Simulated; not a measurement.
`O=C1C[SiH]1[SiH3]` + H₂ → `O=C1C[SiH2]1` + SiH₄  (hydrogenolysis of the Si–Si bond)

Program: an electronic-structure code. Geometries: PBE0-D4/def2-TZVP. ΔE: electronic, gas phase. CCSD(T)/CBS is the MP2 limit (def2-TZVPP, def2-QZVPP) plus CCSD(T) − MP2 in def2-TZVPP, frozen cores. This one scheme is used for every species. DFT in def2-TZVPP.

`O=C1C[SiH]1[SiH3]`:

```xyz
11

O     0.274   -0.280   -2.913
C    -0.040    0.042   -1.812
C    -1.297    0.253   -1.032
Si    0.289    0.745   -0.087
Si    0.904   -0.593    1.713
H    -1.782   -0.667   -0.704
H    -2.004    0.977   -1.433
H     0.563    2.202    0.000
H     0.495   -1.985    1.393
H     2.375   -0.537    1.914
H     0.223   -0.157    2.961
```

H₂:

Cartesian coordinates in Å:
```
H -0.027 0.371 0.029
H 0.027 -0.371 -0.029
```

`O=C1C[SiH2]1`:

```xyz
8

O     0.796   -0.556   -2.056
C     0.320   -0.229   -1.015
C     0.103   -0.836    0.340
Si   -0.306    1.013    0.255
H     0.966   -1.276    0.839
H    -0.776   -1.482    0.385
H    -1.734    1.381    0.391
H     0.631    1.986    0.860
```

SiH₄:

Z-matrix (Å, degrees):
```
Si
H 1 1.485
H 1 1.485 2 109.5
H 1 1.485 2 109.5 3 -120.0
H 1 1.485 2 109.5 3 120.0
```

```
             level  ΔE (kcal/mol)  difference from CCSD(T)/CBS
       LDA (SPW92)            0.9                          2.4
            PBE-D4            2.0                          3.5
              BLYP           -3.3                         -1.8
           r2SCANh           -0.7                          0.8
RPA@PBE/def2-TZVPP           -3.3                         -1.8
       HF/def2-SVP          -10.9                         -9.4
      MP2/def2-SVP           -4.3                         -2.8
  CCSD(T)/def2-SVP           -4.9                         -3.4
    MP2/def2-TZVPP           -2.0                         -0.5
CCSD(T)/def2-TZVPP           -2.3                         -0.8
       CCSD(T)/CBS           -1.5                            0
```

Largest T1 diagnostic among the species: 0.017.

From BLYP to BHLYP (50 % exact exchange), in def2-TZVPP and without D4, ΔE moves by −2.7 kcal/mol. The D4 term adds +2.3 kcal/mol with B3LYP and +1.3 kcal/mol with PBE0; it sums over pairs of atoms, weighted by their polarisabilities, and B3LYP, whose exchange is more repulsive, gets the larger term.

B3LYP here is the variant with VWN-RPA as its local correlation; programs differ in this.

CCSD(T)/CBS has its own doubt, a few kJ/mol and more with outer-core shells, so smaller differences from it don't rank the levels.

Wall-clock times of runs on species here (2 to 11 atoms): CCSD(T)/def2-SVP single point (4 runs), 0.1 to 5.5 s each on 2 to 4 threads; PBE-D4/def2-TZVPP single point (4 runs), 0.1 to 3.1 s each on 2 to 4 threads; CCSD(T)/def2-QZVPP single point (2 runs), 0.15 to 12 s each on 2 threads; PBE0-D4/def2-TZVP relaxation (4 runs), 0.15 to 78 s each on 2 to 4 threads; CCSD(T)/def2-TZVPP single point (4 runs), 0.1 s to 2.2 min each on 2 to 4 threads; PBE0-D4/def2-TZVP vibrational analysis (4 runs), 0.15 s to 2.8 min each on 2 to 4 threads. They ran on Arm Neoverse V1 or Arm Neoverse V2 (where recorded). Some hosts were shared, and the program was a development build.
